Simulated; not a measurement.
Reaction (formal exchange of groups at the In–C bond): `C[CH2][In]([OH])[OH]` + `CCO` → `[OH][InH][OH]` + `CCOCC`

Gas-phase electronic energies from the program, PBE0-D4/def2-TZVP geometries. CBS: MP2 limit from def2 TZ/QZ plus the TZ coupled-cluster correction, frozen cores. Functionals use def2-TZVPP. B3LYP here is the variant with VWN-RPA as its local correlation; programs differ in this. Elements past krypton have def2 core potentials. For In outer-core shells are correlated without core-valence functions, which leaves a few kJ/mol of doubt a bond. Each species was taken in one conformer, which may not be the lowest.

| level | ΔE (kJ/mol) |
| --- | --- |
| B3LYP | 40.6 |
| CCSD(T)/def2-SVP | 25.3 |

Task: What does CCSD(T)/CBS give? (An estimate is asked.)

Result: The calculation gave: +49.5 kJ/mol. The listed levels differ from it by -8.9, -24.2 kJ/mol.

Largest T1 diagnostic among the species: 0.017.

From BLYP to BHLYP (50 % exact exchange), in def2-TZVPP and without D4, ΔE moves by −9.3 kJ/mol. At CCSD(T), def2-SVP lies −24.3 kJ/mol from the extrapolated value and def2-TZVPP −5.7 kJ/mol. Leaving LDA and LC-ωPBE aside and taking each functional with its dispersion term where it has one, the values, not all of them listed here, spread over 17.5 kJ/mol, from B97M-V to PBE-QIDH. LDA lies −15.2 kJ/mol from PBE without D4.

CCSD(T)/CBS has its own doubt, a few kJ/mol and more with outer-core shells, so smaller differences from it don't rank the levels.

Wall times of runs on species here (6 to 15 atoms): PBE0-D4/def2-TZVPP single point (4 runs), 1.8 to 3.8 s each; CCSD(T)/def2-SVP single point (4 runs), 2 to 14 s each; PBE0-D4/def2-TZVP relaxation (4 runs), 14 to 33 s each; CCSD(T)/def2-TZVPP single point (4 runs), 30 s to 7.2 min each. They ran on 2 to 4 threads of Arm Neoverse V1 or Intel Xeon 6975P-C (where recorded). Some hosts were shared, and the program was a development build.
